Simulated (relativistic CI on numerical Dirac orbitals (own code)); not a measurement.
Th21+: computed level list

Computed by Dirac-Coulomb-Breit CI, KLI orbitals optimised for each configuration, QED by a radiative potential, unscaled Slater integrals (own radial code, finite nucleus).

Configurations in the expansion (outside the closed core [Kr] 4d10 4f14): 5s2 5p6 5d, 5s2 5p6 5f, 5s2 5p5 5d2, 5s2 5p6 6s, 5s 5p6 5d2, 5s2 5p6 5g, 5s2 5p5 5d 5f, 5s2 5p6 6p, 5s 5p6 5d 5f, 5s2 5p5 5d 5g, 5s2 5p6 6d, 5s2 5p5 5d 6s, 5p6 5d3, 5p5 5d4, 5p5 5d3 5f. Double excitations out of closed p, d and f shells are left out; levels of such configurations are missing from the list, as are those of other unlisted configurations, and high levels can miss mixing partners. These lack a partner that the ground configuration has and come out too high: 5s2 5p5 5d 5g, 5s2 5p5 5d 6s.

The lowest level is 5s2 5p6 5d 2D_3/2, with 100 % of that term; Hund's rules for 5s2 5p6 5d give 2D with J = 3/2, in agreement.

```
No.  Configuration  Term     J  E (cm⁻¹)    %   Next component (%)  Landé g            jj configuration (%)
  1     5s2 5p6 5d    2D   3/2         0  100                         0.798                     5d3/2 (100)
  2     5s2 5p6 5d    2D   5/2     74404  100                         1.199                     5d5/2 (100)
  3    5s2 5p5 5d2   4D°   1/2    732472   88               11 2P°    0.102            5p3/2^3 5d3/2^2 (87)
  4    5s2 5p5 5d2   4D°   3/2    732476   48               22 4F°    1.007            5p3/2^3 5d3/2^2 (95)
  5    5s2 5p5 5d2   4F°   5/2    748039   38               21 2D°    1.033            5p3/2^3 5d3/2^2 (92)
  6    5s2 5p5 5d2   4G°   7/2    757459   34               30 2G°    1.027            5p3/2^3 5d3/2^2 (97)
  7    5s2 5p5 5d2   4P°   3/2    788451   31               23 2P°    1.374            5p3/2^3 5d3/2^2 (90)
  8    5s2 5p5 5d2   4D°   5/2    795413   46               26 4P°    1.308        5p3/2^3 5d3/2 5d5/2 (97)
  9    5s2 5p5 5d2   4G°   9/2    809840   71               15 2G°    1.182        5p3/2^3 5d3/2 5d5/2 (99)
 10    5s2 5p5 5d2   4D°   7/2    810551   46               34 4F°    1.290        5p3/2^3 5d3/2 5d5/2 (91)
 11    5s2 5p5 5d2   4D°   3/2    821112   38               38 2D°    1.075        5p3/2^3 5d3/2 5d5/2 (90)
 12    5s2 5p5 5d2   4P°   5/2    822666   39               36 2F°    1.212        5p3/2^3 5d3/2 5d5/2 (96)
 13    5s2 5p5 5d2   2H°  11/2    827366   52               47 4G°    1.176        5p3/2^3 5d3/2 5d5/2 (91)
 14    5s2 5p5 5d2   2G°   7/2    834265   45               31 2F°    1.062        5p3/2^3 5d3/2 5d5/2 (98)
 15    5s2 5p5 5d2   4P°   1/2    842853   34               28 2S°    1.643        5p3/2^3 5d3/2 5d5/2 (98)
 16    5s2 5p5 5d2   2F°   7/2    853052   37               31 4D°    1.172        5p3/2^3 5d3/2 5d5/2 (95)
 17    5s2 5p5 5d2   2D°   5/2    856358   41               40 4D°    1.214        5p3/2^3 5d3/2 5d5/2 (95)
 18    5s2 5p5 5d2   2D°   3/2    862086   32               29 4S°    1.369        5p3/2^3 5d3/2 5d5/2 (95)
 19    5s2 5p5 5d2   2G°   9/2    865201   54               28 4F°    1.143        5p3/2^3 5d3/2 5d5/2 (91)
 20    5s2 5p5 5d2   4G°  11/2    887326   52               47 2H°    1.185            5p3/2^3 5d5/2^2 (91)
 21    5s2 5p5 5d2   2F°   5/2    892606   58    26 5s2 5p6 5f 2F°    0.875        5p3/2^3 5d3/2 5d5/2 (61)
 22    5s2 5p5 5d2   2D°   5/2    897463   53               18 2F°    1.212            5p3/2^3 5d5/2^2 (96)
 23    5s2 5p5 5d2   2F°   7/2    901813   45               35 4D°    1.222            5p3/2^3 5d5/2^2 (86)
 24    5s2 5p5 5d2   2G°   9/2    910531   51               34 4F°    1.155            5p3/2^3 5d5/2^2 (90)
 25    5s2 5p5 5d2   2D°   3/2    919447   37               32 4F°    0.853        5p3/2^3 5d3/2 5d5/2 (86)
 26    5s2 5p5 5d2   2P°   1/2    921964   63               19 2S°    1.167            5p3/2^3 5d5/2^2 (93)
 27    5s2 5p5 5d2   2F°   7/2    955575   39               25 4D°    1.162            5p3/2^3 5d5/2^2 (80)
 28     5s2 5p6 6s    2S   1/2    957237  100                         2.001                        6s (100)
 29    5s2 5p5 5d2   2P°   1/2    961836   60               25 4D°    0.689        5p3/2^3 5d3/2 5d5/2 (78)
 30    5s2 5p5 5d2   2P°   3/2    971192   63               22 2D°    1.266            5p3/2^3 5d5/2^2 (97)
 31    5s2 5p5 5d2   2P°   3/2   1016586   43               19 4S°    1.361            5p3/2^3 5d5/2^2 (85)
 32    5s2 5p5 5d2   2D°   5/2   1022858   44               20 4D°    1.164            5p3/2^3 5d5/2^2 (75)
 33     5s2 5p6 5f   2F°   7/2   1056691   70   17 5s2 5p5 5d2 2G°    1.114                      5f7/2 (70)
 34     5s2 5p6 5f   2F°   5/2   1058172   65   18 5s2 5p5 5d2 2F°    0.841                      5f5/2 (65)
 35     5s2 5p6 6p   2P°   1/2   1172688   98  1 5s2 5p5 5d 6s 2P°    0.664                      6p1/2 (98)
 36    5s2 5p5 5d2   2F°   5/2   1212622   45               41 4G°    0.761      5p1/2 5p3/2^4 5d3/2^2 (84)
 37    5s2 5p5 5d2   4G°   7/2   1254112   46               24 2G°    1.021  5p1/2 5p3/2^4 5d3/2 5d5/2 (99)
 38    5s2 5p5 5d2   2D°   5/2   1260721   30               19 2F°    1.071  5p1/2 5p3/2^4 5d3/2 5d5/2 (96)
 39    5s2 5p5 5d2   4D°   3/2   1266640   39               30 2D°    1.087  5p1/2 5p3/2^4 5d3/2 5d5/2 (98)
 40    5s2 5p5 5d2   4P°   1/2   1270895   41               32 4D°    1.634  5p1/2 5p3/2^4 5d3/2 5d5/2 (99)
 41    5s2 5p5 5d2   2H°   9/2   1278436   44               36 2G°    1.046  5p1/2 5p3/2^4 5d3/2 5d5/2 (96)
 42    5s2 5p5 5d2   2P°   1/2   1285879   55               27 4D°    0.751      5p1/2 5p3/2^4 5d3/2^2 (88)
 43    5s2 5p5 5d2   2D°   3/2   1317893   66               15 4F°    0.857      5p1/2 5p3/2^4 5d3/2^2 (89)
 44    5s2 5p5 5d2   4D°   7/2   1331712   45               31 2F°    1.273      5p1/2 5p3/2^4 5d5/2^2 (94)
 45     5s2 5p6 6p   2P°   3/2   1341674   98  1 5s2 5p5 5d 6s 2P°    1.329                      6p3/2 (98)
```

Energies count from the lowest computed level; ° marks odd parity. Filled j subshells are mostly left out of the jj labels.

The mean weight of the leading LS term, summed over parents, in these 45 levels is 54 %, and that of the leading jj configuration (from the same eigenvectors) 91 %, so jj coupling describes them better and the LS labels are nominal.

At this charge energies of transitions that change n are usually good to better than 1 %, and those within a shell (Δn = 0) to a few per cent.

LS names give the leading component of a level, which can be under half, so a name can repeat, a term be missing and a line seem to break the LS rules.

Cost: the run behind this took 3.2 s of wall time on one thread of AMD EPYC 7R43 (Zen 3). The host was shared with other jobs.
